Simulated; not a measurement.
Reactions of `B[SiH]1C(F)C1F`.

Program: an electronic-structure code. Geometries: PBE0-D4/def2-TZVP. ΔE: electronic, gas phase. CBS: MP2 limit from def2 TZ/QZ plus the TZ coupled-cluster correction, frozen cores. This one scheme is used for every species. Functionals use def2-TZVPP. For Ge outer-core shells are correlated without core-valence functions, which leaves a few kJ/mol of doubt a bond. Scalar relativity is left out up to krypton. Each species was taken in one conformer, which may not be the lowest. Close contacts that the SMILES don't draw, and that count in the energies: H···Al 1.99 Å in `B[NH][AlH][Cl]`.

```json
{"reaction": "`B[SiH]1[C@@H](F)[C@@H]1F` + `[NH2][AlH][Cl]` → `B[NH][AlH][Cl]` + `F[C@H]1[SiH2][C@@H]1F`", "HF/CBS(def2) (kJ/mol)": "-119", "PBE-D4 (kJ/mol)": "-110", "ωB97M-V (kJ/mol)": "-126", "r2SCAN-D4 (kJ/mol)": "-115", "CCSD(T)/CBS(def2) (kJ/mol)": "-121"}
{"reaction": "`B[SiH]1[C@@H](F)[C@@H]1F` + `[CH3][GeH]([NH2])[F]` → `B[NH][GeH]([CH3])[F]` + `F[C@H]1[SiH2][C@@H]1F`", "HF/CBS(def2) (kJ/mol)": "-154", "PBE-D4 (kJ/mol)": "-123", "ωB97M-V (kJ/mol)": "-144", "r2SCAN-D4 (kJ/mol)": "-129", "CCSD(T)/CBS(def2) (kJ/mol)": "-139"}
{"reaction": "`B[SiH]1[C@@H](F)[C@@H]1F` + `O[SiH](F)F` → `F[C@H]1[SiH2][C@@H]1F` + `B[Si](O)(F)F`", "HF/CBS(def2) (kJ/mol)": "15", "PBE-D4 (kJ/mol)": "41", "ωB97M-V (kJ/mol)": "28", "r2SCAN-D4 (kJ/mol)": "41", "CCSD(T)/CBS(def2) (kJ/mol)": "30"}
{"reaction": "`B[SiH]1[C@@H](F)[C@@H]1F` + `CCN[SiH2]Cl` → `BN(CC)[SiH2]Cl` + `F[C@H]1[SiH2][C@@H]1F`", "HF/CBS(def2) (kJ/mol)": "-141", "PBE-D4 (kJ/mol)": "-118", "ωB97M-V (kJ/mol)": "-140", "r2SCAN-D4 (kJ/mol)": "-124", "CCSD(T)/CBS(def2) (kJ/mol)": "-137"}
{"reaction": "`B[SiH]1[C@@H](F)[C@@H]1F` + `CBS` → `BSBC` + `F[C@H]1[SiH2][C@@H]1F`", "HF/CBS(def2) (kJ/mol)": "-84", "PBE-D4 (kJ/mol)": "-55", "ωB97M-V (kJ/mol)": "-73", "r2SCAN-D4 (kJ/mol)": "-61", "CCSD(T)/CBS(def2) (kJ/mol)": "-72"}
{"reaction": "`B[SiH]1[C@@H](F)[C@@H]1F` + `[NH2][AlH][OH]` → `B[O][AlH][NH2]` + `F[C@H]1[SiH2][C@@H]1F`", "HF/CBS(def2) (kJ/mol)": "-173", "PBE-D4 (kJ/mol)": "-123", "ωB97M-V (kJ/mol)": "-148", "r2SCAN-D4 (kJ/mol)": "-133", "CCSD(T)/CBS(def2) (kJ/mol)": "-141"}
{"reaction": "`B[SiH]1[C@@H](F)[C@@H]1F` + `CC(N)=O` → `BNC(C)=O` + `F[C@H]1[SiH2][C@@H]1F`", "HF/CBS(def2) (kJ/mol)": "-133", "PBE-D4 (kJ/mol)": "-96", "ωB97M-V (kJ/mol)": "-121", "r2SCAN-D4 (kJ/mol)": "-103", "CCSD(T)/CBS(def2) (kJ/mol)": "-118"}
```

Largest T1 diagnostic: 0.016, for `B[SiH]1[C@@H](F)[C@@H]1F`.

Wall-clock times of runs on species here (6 to 15 atoms): PBE0-D4/def2-TZVPP single point (16 runs), 1.1 to 4.3 s each on 2 to 4 threads, plus one NVIDIA H100 GPU for one of the runs; r2SCAN-D4/def2-TZVPP single point (16 runs), 2.5 to 8 s each on 2 to 4 threads, plus one NVIDIA H100 GPU for one of the runs; PBE0-D4/def2-TZVP relaxation (16 runs), 13 to 74 s each on 2 to 4 threads, plus one NVIDIA H100 GPU for one of the runs; PBE0-D4/def2-TZVP vibrational analysis (13 runs), 23 s to 4.8 min each on 2 to 4 threads. They ran on various AMD EPYC, Arm Neoverse and Intel Xeon processors (where recorded). Some hosts and some GPUs were shared, and the program was a development build.
